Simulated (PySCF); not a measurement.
C₆ coefficients of unlike pairs at UHF

Calculated with PySCF 2.14 from the dipole response of each species, C₆(A,B) = (3/π) ∫ α_A(iu) α_B(iu) du, in atomic units, from isotropic polarisabilities. For ions this is the dispersion term alone; charge-induced terms of lower order in 1/R come first.

| species | configuration | basis | relativity | α (bohr³) | C₆ (like pair) |
| --- | --- | --- | --- | --- | --- |
| Cd⁺ | [Kr] 4d10 5s1 (2S) | aug-cc-pVTZ-PP with one added diffuse shell each of s, p, d, f, g type with ECP28MDF (7s7p6d4f3g) | core potential | 32.35 | 193.1 |
| Rn | [Rn] (1S) | aug-cc-pwCVQZ-PP with ECP60MDF (10s10p8d6f4g1h) | core potential | 32.84 | 400.8 |
| Ge | [Ar] 3d10 4s2 4p2 (3P) | dyall-av2z (16s12p8d) | none | 40.92 | 364.4 |
| Fe³⁺ | [Ar] 3d5 (6S) | def2-TZVPPD (6s6p4d2f1g) | none | 1.506 | 3.574 |

Estimate C₆ for Rn with Cd⁺.

The integral gives 269.4. The combination rule 2 C_A C_B / (C_A α_B/α_A + C_B α_A/α_B) gives 262.0 and the geometric mean 278.2.

No spin-orbit coupling is included.

The other pairs:

```
     pair     C₆
 Fe³⁺, Ge  24.07
  Ge, Cd⁺  261.5
   Ge, Rn  368.0
 Fe³⁺, Rn  31.06
Fe³⁺, Cd⁺  19.66
```

Run times: 4 timed runs behind this needed 2 to 53 s of wall time each, on 1 to 2 threads of Arm Neoverse N1 or Arm Neoverse V1. The hosts were shared with other jobs, which can slow a run. Work shared with other runs, such as the integrals, isn't counted.
